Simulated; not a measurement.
Species: Sg2+. Configuration: [Rn] 5f14 6d3 7s1. Method: scalar-relativistic Kohn-Sham, Slater X-alpha with alpha = 0.555, spin-polarised, spherical densities, point nucleus; open shells are filled with parallel spins first (spin-orbit coupling, left out, can overturn this in heavy ions); computed with a radial shooting solver on a logarithmic mesh with Libxc functionals.

Unscreened Slater integrals over Kohn-Sham orbitals (hartree). They are taken over the spin-up orbitals.

integral,value
"F0(6d,6d)",0.42334
"F2(6d,6d)",0.22370
"F4(6d,6d)",0.14829
"F0(6d,7s)",0.36582
"G2(6d,7s)",0.14483
"F0(6d,5f)",0.53322
"F2(6d,5f)",0.15210
"F4(6d,5f)",0.075155
"G1(6d,5f)",0.063459
"G3(6d,5f)",0.051811
"G5(6d,5f)",0.040259
"F0(6d,6p)",0.49767
"F2(6d,6p)",0.23301
"G1(6d,6p)",0.25292
"G3(6d,6p)",0.15809
"F0(7s,7s)",0.33386
"F0(7s,5f)",0.42259
"G3(7s,5f)",0.020960
"F0(7s,6p)",0.40278
"G1(7s,6p)",0.049280
"F0(5f,5f)",1.0354
"F2(5f,5f)",0.51902
"F4(5f,5f)",0.34197
"F6(5f,5f)",0.25244
"F0(5f,6p)",0.75784
"F2(5f,6p)",0.31342
"G2(5f,6p)",0.17555
"G4(5f,6p)",0.13402
"F0(6p,6p)",0.65131
"F2(6p,6p)",0.35608

Derived for the open shells (J is the average intra-shell exchange parameter used in DFT+U). 6d: Racah B = F2/49 - 5 F4/441 = 0.002884 hartree, C = 35 F4/441 = 0.01177 hartree, C/B = 4.08, F4/F2 = 0.663, J = (F2 + F4)/14 = 0.02657 hartree.

Timing: the calculation behind this took 0.38 s of wall time on one thread (processor not recorded).
